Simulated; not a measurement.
Reaction (ligand exchange at the Si–O bond): `COB(S)O[SiH3]` + `[OH][GeH]` → `[SiH3][O][GeH]` + `COB(O)S`

Computed with an electronic-structure code on PBE0-D4/def2-TZVP structures; ΔE is electronic, products minus reactants. CCSD(T)/CBS adds triple-zeta CCSD(T) − MP2 to the extrapolated MP2 energy (def2 sets, frozen cores). This one scheme is used for every species. For Ge outer-core shells are correlated without core-valence functions, which leaves a few kJ/mol of doubt a bond. Scalar relativity is left out up to krypton. One conformer a species, not always the lowest.

```
         species  CCSD(T)/CBS(def2) energy (Eh)
 `COB(S)O[SiH3]`                     -904.41731
     `[OH][GeH]`                    -2152.47759
`[SiH3][O][GeH]`                    -2442.79250
       `COB(O)S`                     -614.10447
```

**Question.** Work out ΔE.

**Answer.** ΔE = (-2442.79250) + (-614.10447) − (-904.41731) − (-2152.47759) = -0.00207 Eh = -5.4 kJ/mol.

Largest T1 diagnostic among the species: 0.016.

In def2-TZVPP, CCSD(T) changes the Hartree–Fock value by +4.3 kJ/mol (the triples alone add +0.9 kJ/mol) and MP2 changes it by +3.6 kJ/mol.

Wall-clock times of runs on species here: PBE0-D4/def2-TZVP vibrational analysis (2 runs), 14 to 73 s each. They ran on 2 threads of AMD EPYC 7R13 (where recorded). Some shared hosts; development build.
